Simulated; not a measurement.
Pa III, 89 electrons, occupied as [Rn] 5f2 6d1.

Calculated with a radial shooting solver on a logarithmic mesh with Libxc functionals: Dirac Kohn-Sham, OLYP, spin-unpolarised, spherical densities, point nucleus; open shells are shared between the two j in proportion to 2j + 1.

Energy parts (eV):
total: -743148.55
kinetic: 906615.67
electron-nucleus: -1913542.90
Hartree: 276784.35
exchange-correlation: -13005.66

Orbitals (lengths in bohr, moments of r in powers of bohr):
| orbital | occ. | eigenvalue (eV) | <r> |
|---|---|---|---|
| 1s1/2 | 2 | -112797.3 | 0.01386 |
| 2s1/2 | 2 | -20997.27 | 0.05744 |
| 2p1/2 | 2 | -20235.66 | 0.04660 |
| 2p3/2 | 4 | -16609.01 | 0.05669 |
| 3s1/2 | 2 | -5290.961 | 0.1495 |
| 3p1/2 | 2 | -4946.214 | 0.1406 |
| 3p3/2 | 4 | -4112.747 | 0.1588 |
| 3d3/2 | 4 | -3567.399 | 0.1370 |
| 3d5/2 | 6 | -3397.221 | 0.1423 |
| 4s1/2 | 2 | -1347.783 | 0.3255 |
| 4p1/2 | 2 | -1193.258 | 0.3241 |
| 4p3/2 | 4 | -976.9579 | 0.3604 |
| 4d3/2 | 4 | -730.9129 | 0.3576 |
| 4d5/2 | 6 | -690.9853 | 0.3686 |
| 4f5/2 | 6 | -367.5721 | 0.3592 |
| 4f7/2 | 8 | -357.2631 | 0.3646 |
| 5s1/2 | 2 | -306.7621 | 0.6820 |
| 5p1/2 | 2 | -247.3888 | 0.7109 |
| 5p3/2 | 4 | -196.9418 | 0.7902 |
| 5d3/2 | 4 | -110.3079 | 0.8900 |
| 5d5/2 | 6 | -102.8578 | 0.9185 |
| 5f5/2 | 0.857143 | -15.4663 | 1.509 |
| 5f7/2 | 1.14286 | -14.7278 | 1.551 |
| 6s1/2 | 2 | -58.3913 | 1.509 |
| 6p1/2 | 2 | -41.3941 | 1.685 |
| 6p3/2 | 4 | -33.0823 | 1.906 |
| 6d3/2 | 0.4 | -14.1798 | 2.766 |
| 6d5/2 | 0.6 | -13.5319 | 2.883 |
| 7s1/2 | 0 | -14.4700 | 3.691 |
| 7p1/2 | 0 | -11.0071 | 4.375 |
| 7p3/2 | 0 | -9.9365 | 4.802 |

The highest occupied level is 6d5/2 at -13.532 eV. The configuration is held as typed, so some empty levels lie below it. For comparison, the ionisation energy in NIST's Atomic Spectra Database is 18.6 eV (semi-empirical). In exact Kohn-Sham theory the highest level is minus the ionisation energy, but local and semilocal functionals leave it too shallow, through self-interaction and a potential that decays too fast; potentials with the right tail come closer. The density falls to 0.001 e/bohr^3 at r = 4.11 bohr. Summed over all electrons, <r^2> = 62.38 bohr^2, which gives a Langevin (diamagnetic) susceptibility term of -49.4 x 10^-6 cm^3/mol.

Beside tabulated values, note that spin-unpolarised runs miss the spin-polarisation part of the exchange energy of open shells.

Timing: the calculation behind this needed 0.34 s of wall time on one thread of Arm Neoverse N1. The host was shared, so the time is rough.
